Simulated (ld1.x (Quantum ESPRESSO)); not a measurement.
## Scattering properties, TM semilocal potential for Pa

| Item | Value |
| --- | --- |
| Element | Pa (Z = 91) |
| Generator | ld1.x (Quantum ESPRESSO) 7.5 |
| Type | norm-conserving Troullier–Martins (semilocal form) |
| Functional | PBE |
| Relativity | scalar-relativistic |
| Frozen core | [Rn] |
| Valence charge | 5 |
| Reference configuration | 5f2 6d1 7s0 7p0 (charge +2) |
| Partial waves | 7s (bound, empty): rc 3.35 bohr; 7p (bound, empty): rc 4.20 bohr; 5f (bound): rc 1.14 bohr; 6d (bound): rc 2.55 bohr |
| Local potential | the d channel |
| Core correction | none |

The phase is arctan(r·u′/u) with u = r·R(r), unwrapped; energies in Ry, scanned from -3 to 5 Ry. A pole is an energy at which the radial function vanishes at the test radius. The pseudo phase is shifted by a multiple of π to meet the all-electron one at the reference energy, and phase errors are pseudo minus all-electron; the curves can meet again beyond the range given. Levels narrower than the energy grid can be missing from the lists of poles. n/a: not evaluated, since a narrow level or a reset projector energy made the automatic matching unsafe.

```csv
channel,radius (bohr),reference energy (Ry),"poles, all-electron","poles, pseudo",unbroken range about the reference energy with phases within 0.05 rad,phase error 1 Ry above the reference energy (rad)
s,4.57,-1.08,"-0.71, 2.21","-0.71, 1.53, 3.87",below 0.0,-0.029
p,4.57,-0.73,"0.04, 3.25","-0.02, 2.05, 4.93",n/a,n/a
d,4.57,-1.03,"-0.91, 1.31, 4.84","-0.91, 1.27, 4.56",below 2.3,-0.023
f,4.57,-1.11,"-1.09, 0.68, 3.32","-1.09, 0.68, 3.32",the whole range,+0.000
```

Phases in the p channel:

```json
{"E (Ry)": "-3.00", "all-electron": "1.411", "pseudo": "-1.727"}
{"E (Ry)": "-2.76", "all-electron": "1.393", "pseudo": "-1.737"}
{"E (Ry)": "-2.52", "all-electron": "-1.717", "pseudo": "-1.750"}
{"E (Ry)": "-2.28", "all-electron": "-1.757", "pseudo": "-1.766"}
{"E (Ry)": "-2.04", "all-electron": "-1.782", "pseudo": "-1.788"}
{"E (Ry)": "-1.80", "all-electron": "-1.813", "pseudo": "-1.819"}
{"E (Ry)": "-1.56", "all-electron": "-1.860", "pseudo": "-1.866"}
{"E (Ry)": "-1.32", "all-electron": "-1.944", "pseudo": "-1.950"}
{"E (Ry)": "-1.08", "all-electron": "-2.139", "pseudo": "-2.147"}
{"E (Ry)": "-0.84", "all-electron": "-2.898", "pseudo": "-2.902"}
{"E (Ry)": "-0.60", "all-electron": "-4.192", "pseudo": "-4.196"}
{"E (Ry)": "-0.36", "all-electron": "-4.535", "pseudo": "-4.545"}
{"E (Ry)": "-0.12", "all-electron": "-4.660", "pseudo": "-4.676"}
{"E (Ry)": "0.12", "all-electron": "-4.732", "pseudo": "-4.759"}
{"E (Ry)": "0.36", "all-electron": "-4.788", "pseudo": "-4.838"}
{"E (Ry)": "0.60", "all-electron": "-4.844", "pseudo": "-4.957"}
{"E (Ry)": "0.84", "all-electron": "-4.919", "pseudo": "-5.321"}
{"E (Ry)": "1.08", "all-electron": "-5.052", "pseudo": "-7.080"}
{"E (Ry)": "1.32", "all-electron": "-5.434", "pseudo": "-7.613"}
{"E (Ry)": "1.56", "all-electron": "-6.785", "pseudo": "-7.744"}
{"E (Ry)": "1.80", "all-electron": "-7.461", "pseudo": "-7.808"}
{"E (Ry)": "2.04", "all-electron": "-7.643", "pseudo": "-7.853"}
{"E (Ry)": "2.28", "all-electron": "-7.724", "pseudo": "-7.891"}
{"E (Ry)": "2.52", "all-electron": "-7.772", "pseudo": "-7.932"}
{"E (Ry)": "2.76", "all-electron": "-7.806", "pseudo": "-7.988"}
{"E (Ry)": "3.00", "all-electron": "-7.831", "pseudo": "-8.094"}
{"E (Ry)": "3.24", "all-electron": "-7.853", "pseudo": "-8.457"}
{"E (Ry)": "3.48", "all-electron": "-7.873", "pseudo": "-10.239"}
{"E (Ry)": "3.72", "all-electron": "-7.893", "pseudo": "-10.738"}
{"E (Ry)": "3.96", "all-electron": "-7.915", "pseudo": "-10.858"}
{"E (Ry)": "4.20", "all-electron": "-7.940", "pseudo": "-10.914"}
{"E (Ry)": "4.44", "all-electron": "-7.974", "pseudo": "-10.948"}
{"E (Ry)": "4.68", "all-electron": "-8.025", "pseudo": "-10.974"}
{"E (Ry)": "4.92", "all-electron": "-8.122", "pseudo": "-10.995"}
```

Run time: the run behind this took 1.8 s on one thread (processor not recorded).
